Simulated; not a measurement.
Values are calculated unless marked as measured or tabulated.
Species: Cf10+. Configuration: [Xe] 4f14 5d9 5f7 6s2 6p2 (not the ground configuration).

Code: a radial shooting solver on a logarithmic mesh with Libxc functionals. Model: non-relativistic Kohn-Sham, PBE, spin-polarised, spherical densities, point nucleus; open shells are filled with parallel spins first (spin-orbit coupling, left out, can overturn this in heavy ions); relativity is left out, which matters for an element this heavy.

Energy parts (eV):
part                       energy
total                  -810657.19
kinetic                 810514.56
electron-nucleus      -1909256.47
Hartree                 301073.74
exchange-correlation    -12989.02

Orbitals (lengths in bohr, moments of r in powers of bohr; <r^-3> diverges for s and p1/2; r(90%) holds 90 % of the orbital's charge):
[
 {"orbital": "1s up", "occ.": "1", "eigenvalue (eV)": "-114713.1", "<r^-3>": "-", "r(90%)": "0.0274"},
 {"orbital": "1s down", "occ.": "1", "eigenvalue (eV)": "-114713.0", "<r^-3>": "-", "r(90%)": "0.0274"},
 {"orbital": "2s up", "occ.": "1", "eigenvalue (eV)": "-20288.09", "<r^-3>": "-", "r(90%)": "0.0985"},
 {"orbital": "2s down", "occ.": "1", "eigenvalue (eV)": "-20287.60", "<r^-3>": "-", "r(90%)": "0.0985"},
 {"orbital": "2p up", "occ.": "3", "eigenvalue (eV)": "-19676.89", "<r^-3>": "34280", "r(90%)": "0.0874"},
 {"orbital": "2p down", "occ.": "3", "eigenvalue (eV)": "-19676.49", "<r^-3>": "34280", "r(90%)": "0.0874"},
 {"orbital": "3s up", "occ.": "1", "eigenvalue (eV)": "-5339.755", "<r^-3>": "-", "r(90%)": "0.232"},
 {"orbital": "3s down", "occ.": "1", "eigenvalue (eV)": "-5337.868", "<r^-3>": "-", "r(90%)": "0.232"},
 {"orbital": "3p up", "occ.": "3", "eigenvalue (eV)": "-5036.525", "<r^-3>": "7869", "r(90%)": "0.224"},
 {"orbital": "3p down", "occ.": "3", "eigenvalue (eV)": "-5034.761", "<r^-3>": "7871", "r(90%)": "0.224"},
 {"orbital": "3d up", "occ.": "5", "eigenvalue (eV)": "-4469.968", "<r^-3>": "1442", "r(90%)": "0.201"},
 {"orbital": "3d down", "occ.": "5", "eigenvalue (eV)": "-4468.542", "<r^-3>": "1443", "r(90%)": "0.201"},
 {"orbital": "4s up", "occ.": "1", "eigenvalue (eV)": "-1509.362", "<r^-3>": "-", "r(90%)": "0.478"},
 {"orbital": "4s down", "occ.": "1", "eigenvalue (eV)": "-1508.426", "<r^-3>": "-", "r(90%)": "0.478"},
 {"orbital": "4p up", "occ.": "3", "eigenvalue (eV)": "-1366.189", "<r^-3>": "2099", "r(90%)": "0.481"},
 {"orbital": "4p down", "occ.": "3", "eigenvalue (eV)": "-1365.177", "<r^-3>": "2099", "r(90%)": "0.480"},
 {"orbital": "4d up", "occ.": "5", "eigenvalue (eV)": "-1098.421", "<r^-3>": "356.6", "r(90%)": "0.483"},
 {"orbital": "4d down", "occ.": "5", "eigenvalue (eV)": "-1097.217", "<r^-3>": "356.6", "r(90%)": "0.483"},
 {"orbital": "4f up", "occ.": "7", "eigenvalue (eV)": "-724.9687", "<r^-3>": "95.28", "r(90%)": "0.475"},
 {"orbital": "4f down", "occ.": "7", "eigenvalue (eV)": "-723.2831", "<r^-3>": "95.29", "r(90%)": "0.475"},
 {"orbital": "5s up", "occ.": "1", "eigenvalue (eV)": "-454.1371", "<r^-3>": "-", "r(90%)": "0.951"},
 {"orbital": "5s down", "occ.": "1", "eigenvalue (eV)": "-447.4061", "<r^-3>": "-", "r(90%)": "0.948"},
 {"orbital": "5p up", "occ.": "3", "eigenvalue (eV)": "-395.8726", "<r^-3>": "539.9", "r(90%)": "0.990"},
 {"orbital": "5p down", "occ.": "3", "eigenvalue (eV)": "-388.9679", "<r^-3>": "545.0", "r(90%)": "0.987"},
 {"orbital": "5d up", "occ.": "5", "eigenvalue (eV)": "-292.1373", "<r^-3>": "79.68", "r(90%)": "1.09"},
 {"orbital": "5d down", "occ.": "4", "eigenvalue (eV)": "-284.9143", "<r^-3>": "80.52", "r(90%)": "1.09"},
 {"orbital": "6s up", "occ.": "1", "eigenvalue (eV)": "-174.3466", "<r^-3>": "-", "r(90%)": "1.87"},
 {"orbital": "6s down", "occ.": "1", "eigenvalue (eV)": "-167.9767", "<r^-3>": "-", "r(90%)": "1.89"},
 {"orbital": "5f up", "occ.": "7", "eigenvalue (eV)": "-166.4754", "<r^-3>": "14.60", "r(90%)": "1.37"},
 {"orbital": "5f down", "occ.": "0", "eigenvalue (eV)": "-158.9730", "<r^-3>": "14.69", "r(90%)": "1.38"},
 {"orbital": "6p up", "occ.": "2", "eigenvalue (eV)": "-153.7462", "<r^-3>": "133.0", "r(90%)": "1.99"},
 {"orbital": "6p down", "occ.": "0", "eigenvalue (eV)": "-147.8376", "<r^-3>": "127.2", "r(90%)": "2.02"}
]

The highest occupied level is 6p up at -153.75 eV. The configuration is held as typed, so some empty levels lie below it. Virial ratio -V/T = 2.00018. Summed over all electrons, <r^2> = 29.73 bohr^2, which gives a Langevin (diamagnetic) susceptibility term of -23.5 x 10^-6 cm^3/mol. The density falls to 0.001 e/bohr^3 at r = 2.69 bohr.

Cost: the calculation behind this took 0.52 s of wall time on one thread (processor not recorded).
